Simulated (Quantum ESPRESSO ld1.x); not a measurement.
All-electron atom: Cf in [Rn] 5f9.5 7s2 7p0.5 (fractional occupations, a model configuration).

Method: scalar-relativistic Kohn-Sham, LDA (Slater exchange, Perdew-Wang correlation), spin-polarised, spherical densities, point nucleus; open shells are filled with parallel spins first; computed with ld1.x of Quantum ESPRESSO 7.5.

Energy parts (hartree):
| part | energy |
|---|---|
| total | -32929.752 |
| kinetic | 39984.917 |
| electron-nucleus | -84532.460 |
| Hartree | 12132.182 |
| exchange-correlation | -514.390 |

Orbitals (lengths in bohr, moments of r in powers of bohr; <r^-3> diverges for s and p1/2; r(max) is where P^2 peaks):
orbital  occ.  eigenvalue (hartree)    r(max)  <r^-3>
1s up       1            -4988.3748  0.007190       -
1s down     1            -4988.3748  0.007190       -
2s up       1             -956.1088   0.04364       -
2s down     1             -956.1075   0.04364       -
2p up       3             -774.1325   0.03807   62490
2p down     3             -774.1312   0.03807   62490
3s up       1             -246.2749    0.1241       -
3s down     1             -246.2539    0.1241       -
3p up       3             -196.5671    0.1287   15540
3p down     3             -196.5452    0.1287   15540
3d up       5             -157.8825    0.1055    1622
3d down     5             -157.8646    0.1055    1622
4s up       1              -65.0628    0.2755       -
4s down     1              -65.0473    0.2755       -
4p up       3              -48.8871    0.2980    4228
4p down     3              -48.8726    0.2980    4227
4d up       5              -34.1734    0.3004   407.1
4d down     5              -34.1575    0.3005   407.1
4f up       7              -19.0949    0.2574   93.36
4f down     7              -19.0728    0.2575   93.37
5s up       1              -14.9698    0.5627       -
5s down     1              -14.9036    0.5622       -
5p up       3               -9.8115    0.6297    1077
5p down     3               -9.7296    0.6289    1083
5d up       5               -4.8270    0.7041   86.50
5d down     5               -4.7335    0.7029   86.97
6s up       1               -2.2336     1.181       -
6s down     1               -2.1509     1.183       -
6p up       3               -1.0226     1.432   166.2
6p down     3               -0.9635     1.442   159.8
5f up       7               -0.3172    0.8693   10.01
5f down   2.5               -0.2289    0.8693   9.763
7s up       1               -0.1992     3.101       -
7s down     1               -0.1854     3.145       -
7p up     0.5               -0.0600     4.656   9.348
7p down     0               -0.0506     4.750   8.832

The highest occupied level is 7p up at -1.631 eV. Summed over all electrons, <r^2> = 101.9 bohr^2, which gives a Langevin (diamagnetic) susceptibility term of -80.7 x 10^-6 cm^3/mol. The density falls to 0.001 e/bohr^3 at r = 5.22 bohr. Spin moment in Bohr magnetons: 5.

Time and hardware: the run behind this took 1 s (wall time) on one thread (processor not recorded).
